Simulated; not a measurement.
The numbers below are computed, except where a source is named.
All-electron atom: Fl in [Rn] 5f14 6d8 7p6 (a chosen configuration; the ground configuration is not known).

Level of theory: scalar-relativistic Kohn-Sham, r2SCAN, spin-unpolarised, spherical densities, finite nucleus; meta-GGA in the generalised Kohn-Sham scheme; Fermi nuclear charge, rms radius 6.1 fm (estimated from 0.836 A^(1/3) + 0.57 fm) (a radial shooting solver on a logarithmic mesh with Libxc functionals).

Energy parts (Ry):
total: -98469.8067
kinetic: 132482.3853
electron-nucleus: -264243.7959
Hartree: 34701.1203
exchange-correlation: -1409.5164

Orbitals (lengths in bohr, moments of r in powers of bohr; <r^-3> diverges for s and p1/2; r(max) is where P^2 peaks):
orbital  occ.  eigenvalue (Ry)      <r^4>      <r^2>  <r^-3>    r(max)
1s          2        -14849.71  5.537e-08  0.0001318       -  0.005005
2s          2        -3054.963  6.644e-06   0.001910       -   0.03306
2p          6        -2264.233  8.425e-06   0.002035  126800   0.03107
3s          2        -824.8287  0.0002377    0.01248       -   0.09611
3p          6        -614.0498  0.0003653    0.01525   33710    0.1053
3d         10        -490.6230  0.0002979    0.01311    2866   0.08761
4s          2        -239.3288   0.004419    0.05571       -    0.2134
4p          6        -171.0925   0.007363    0.07141    9883    0.2403
4d         10        -123.9816   0.009005    0.07723   795.0    0.2434
4f         14        -80.97586   0.008110    0.06958   186.1    0.2051
5s          2        -64.12176    0.06382     0.2148       -    0.4253
5p          6        -41.48026     0.1180     0.2902    2827    0.4891
5d         10        -24.16454     0.1993     0.3700   203.6    0.5367
6s          2        -13.07467      1.051     0.8692       -    0.8364
5f         14         -8.33976     0.4441     0.5216   35.94    0.5873
6p          6         -6.74567      2.557      1.339   605.6     1.013
6d          8         -2.04385      9.247      2.421   29.80     1.265
7p          6         -0.49411      152.8      9.877   67.81     2.516

The highest occupied level is 7p at -6.723 eV. The electron density at the nucleus is 4.885e+07 e/bohr^3 (large components only). The density falls to 0.001 e/bohr^3 at r = 5.04 bohr.

Time and hardware: the run behind this took 0.18 s of wall time on one thread (processor not recorded).
